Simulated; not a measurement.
All-electron atom: Rf10+ in [Xe] 4f14 5d10 5f10 6s1 6p5 (not the ground configuration).

All-electron calculation, scalar-relativistic Kohn-Sham, PBEsol, spin-polarised, spherical densities, finite nucleus; open shells are filled with parallel spins first (spin-orbit coupling, left out, can overturn this in heavy ions); Fermi nuclear charge, rms radius 5.95 fm (estimated from 0.836 A^(1/3) + 0.57 fm). Program: a radial shooting solver on a logarithmic mesh with Libxc functionals.

Energy parts (hartree):
| part | energy |
|---|---|
| total | -38421.8422 |
| kinetic | 48053.9465 |
| electron-nucleus | -99314.9499 |
| Hartree | 13416.3535 |
| exchange-correlation | -577.1923 |

Orbitals (lengths in bohr, moments of r in powers of bohr; <r^-3> diverges for s and p1/2; r(90%) holds 90 % of the orbital's charge):
\begin{tabular}{lrrrrr}
orbital & occ. & eigenvalue (hartree) & <r^-3> & r(90%) & <r> \\ \hline
1s up & 1 & -5797.983 & - & 0.0212 & 0.01124 \\
1s down & 1 & -5797.974 & - & 0.0212 & 0.01124 \\
2s up & 1 & -1144.558 & - & 0.0742 & 0.04713 \\
2s down & 1 & -1144.551 & - & 0.0742 & 0.04713 \\
2p up & 3 & -903.4476 & 81630 & 0.0752 & 0.04577 \\
2p down & 3 & -903.4408 & 81630 & 0.0752 & 0.04577 \\
3s up & 1 & -304.7209 & - & 0.180 & 0.1222 \\
3s down & 1 & -304.6850 & - & 0.180 & 0.1222 \\
3p up & 3 & -239.5629 & 20800 & 0.194 & 0.1295 \\
3p down & 3 & -239.5244 & 20800 & 0.194 & 0.1295 \\
3d up & 5 & -193.5014 & 2027 & 0.184 & 0.1187 \\
3d down & 5 & -193.4695 & 2028 & 0.183 & 0.1187 \\
4s up & 1 & -87.68946 & - & 0.374 & 0.2615 \\
4s down & 1 & -87.66186 & - & 0.374 & 0.2615 \\
4p up & 3 & -66.51317 & 5833 & 0.414 & 0.2876 \\
4p down & 3 & -66.48775 & 5833 & 0.414 & 0.2875 \\
4d up & 5 & -48.96049 & 530.3 & 0.437 & 0.2968 \\
4d down & 5 & -48.93214 & 530.3 & 0.437 & 0.2968 \\
4f up & 7 & -31.68593 & 123.5 & 0.435 & 0.2848 \\
4f down & 7 & -31.64746 & 123.5 & 0.435 & 0.2847 \\
5s up & 1 & -25.61519 & - & 0.737 & 0.5239 \\
5s down & 1 & -25.51295 & - & 0.736 & 0.5232 \\
5p up & 3 & -18.69193 & 1580 & 0.844 & 0.5962 \\
5p down & 3 & -18.56886 & 1588 & 0.843 & 0.5951 \\
5d up & 5 & -12.48581 & 124.8 & 0.975 & 0.6766 \\
5d down & 5 & -12.34546 & 125.6 & 0.973 & 0.6751 \\
5f up & 7 & -6.66989 & 20.06 & 1.25 & 0.8302 \\
5f down & 3 & -6.51427 & 20.21 & 1.25 & 0.8296 \\
6s up & 1 & -8.55813 & - & 1.48 & 1.059 \\
6s down & 0 & -8.39533 & - & 1.49 & 1.063 \\
6p up & 3 & -6.55901 & 366.3 & 1.74 & 1.245 \\
6p down & 2 & -6.41898 & 357.6 & 1.76 & 1.254 \\
\end{tabular}

The highest occupied level is 6p down at -174.67 eV. The configuration is held as typed, so some empty levels lie below it. The density falls to 0.001 e/bohr^3 at r = 2.54 bohr. Summed over all electrons, <r^2> = 29.39 bohr^2, which gives a Langevin (diamagnetic) susceptibility term of -23.3 x 10^-6 cm^3/mol. The spin density at the nucleus is 6372 e/bohr^3 (1s 12, 2s 1, 3s -34, 4s 32, 5s -100, 6s 6461).

Time and hardware: the calculation behind this needed 0.34 s (wall time) on one thread (processor not recorded).
